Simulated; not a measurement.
## Which is lower?

Two relaxed structures of C₂H₅BS, singlet (PBE0-D4/def2-TZVP; forces vanish, vibrations not checked).

A:

```json
{"atom": "C1", "x (Å)": "-0.6943", "y (Å)": "1.1324", "z (Å)": "-1.1560"}
{"atom": "B2", "x (Å)": "-0.1135", "y (Å)": "-0.0462", "z (Å)": "-0.7138"}
{"atom": "C3", "x (Å)": "0.6888", "y (Å)": "-1.4302", "z (Å)": "1.5750"}
{"atom": "S4", "x (Å)": "0.6144", "y (Å)": "-1.5336", "z (Å)": "-0.2430"}
{"atom": "H5", "x (Å)": "-1.7664", "y (Å)": "1.2389", "z (Å)": "-1.2852"}
{"atom": "H6", "x (Å)": "-0.1085", "y (Å)": "2.0131", "z (Å)": "-1.3978"}
{"atom": "H7", "x (Å)": "1.1513", "y (Å)": "-2.3544", "z (Å)": "1.9208"}
{"atom": "H8", "x (Å)": "-0.3143", "y (Å)": "-1.3452", "z (Å)": "1.9862"}
{"atom": "H9", "x (Å)": "1.2961", "y (Å)": "-0.5802", "z (Å)": "1.8769"}
```

B:

```
atom    x (Å)    y (Å)    z (Å)
  C1  -0.3777   1.1227  -0.7882
  B2  -0.0857  -0.2584  -0.1652
  C3   0.4967  -1.0357   1.0229
  S4  -0.2297  -1.9866  -0.4049
  H5  -0.8584   1.0738  -1.7652
  H6  -1.0134   1.7046  -0.1121
  H7   0.5542   1.6907  -0.8818
  H8  -0.0551  -1.1440   1.9529
  H9   1.5691  -1.1671   1.1415
```

Program: an electronic-structure code. Basis: def2-TZVPP. Cores are frozen in the correlated methods. B3LYP uses VWN-RPA correlation.

Question: Which structure is lower at CCSD(T), and by how much? (To be estimated.)

Answer: The calculation gives: B, by 23.50 kcal/mol (electronic energy, against the other). By their contacts, A is C₂H₅BS ([CH2][B][S][CH3]) and B is C₂H₅BS ([CH3][B]1[CH2][S]1).

All methods give the same order:

```csv
method,E(B) − E(A) (kcal/mol)
PBE-D4,-23.36
r2SCAN-D4,-24.02
PBE0-D4,-25.25
B3LYP-D4,-20.73
wB97M-V,-23.67
HF,-21.45
MP2,-26.01
CCSD,-23.48
CCSD(T),-23.50
```

No T1 diagnostic of these runs exceeds 0.015.

Labels in which every atom is bracketed show which atoms are joined, not bond orders.

For scale, one of the runs: CCSD(T)/def2-TZVPP, 205 basis functions, launched by `dft run in.yaml --threads 2 --pin off --events-out ev --progress --plain --max-ram 4352MiB`. Time: 53 s of wall clock on 2 CPU threads of an Arm Neoverse V2; the host was shared. Peak host memory: 2.6 GiB.
